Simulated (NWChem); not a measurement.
```csv
,SMILES,formula,geometry optimised at
A,[SH][Ga]([Cl])[SH],GaH2S2Cl,PBE0/def2-SVP
B,[SiH3][GeH],"GeSiH4, singlet",PBE0/def2-SVP
C,[F][Ga]([I])[I],GaI2F,PBE0/def2-SVP
D,[SiH3]S,SiH4S,PBE0-D3(BJ)/def2-TZVP
```

Problem. Rank by dipole moment, lowest first, as NWChem gives it at PBE/def2-TZVP; def2 core potentials past Kr. Flexible species stand in one conformer each, which need not be the lowest.

Solution. B (0.50 D), D (0.98 D), C (1.51 D), A (2.48 D)
